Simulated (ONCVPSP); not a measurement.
# Building the ONCV potential for europium (LDA (Perdew-Zunger), scalar-relativistic).

- Element: europium
- Generator: ONCVPSP 4.0.1
- Type: optimised norm-conserving Vanderbilt (ONCV)
- Functional: LDA (Perdew-Zunger)
- Relativity: scalar-relativistic
- Frozen core: [Kr] 4d10 5s2
- Valence charge: 15
- Reference configuration: 4f7 5p6 5d0.5 6s1.5
- Partial waves: 6s: rc 3.80 bohr, ncon 3, nbas 8, qcut 1.8 1/bohr, 2 projectors, debl 0.5 Ha; 5p: rc 1.70 bohr, ncon 4, nbas 9, qcut 5.2 1/bohr, 2 projectors, debl 3.4 Ha; 5d: rc 2.55 bohr, ncon 4, nbas 7, qcut 4.1 1/bohr, 1 projector; 4f: rc 1.10 bohr, ncon 4, nbas 9, qcut 13.7 1/bohr, 2 projectors, debl 3.4 Ha
- Local potential: polynomial inside 0.95 bohr (lpopt 5, dvloc0 2 Ha)
- Core correction: Teter function fitted to the true core (icmod 2), fcfact 0.55

All-electron outer shells of the reference configuration (LDA (Perdew-Zunger), scalar-relativistic, ld1.x):

```csv
shell,level (eV),outermost node (bohr),outermost maximum (bohr)
5s,-44.18,0.67,1.23
5p,-23.30,0.72,1.41
6s,-3.58,1.67,3.60
4f,-2.35,–,0.59
5d,-1.41,0.82,2.21
```

**Question.** Does this generation succeed?

**Answer.** No. ONCVPSP 4.0.1 stopped with "sratom123: lschfb convergence ERROR n,l,iter= 4 3 4": the all-electron bound-state solver failed for one shell.

The ONCVPSP run behind this lasted 0.06 s of wall time on one thread (processor not recorded).
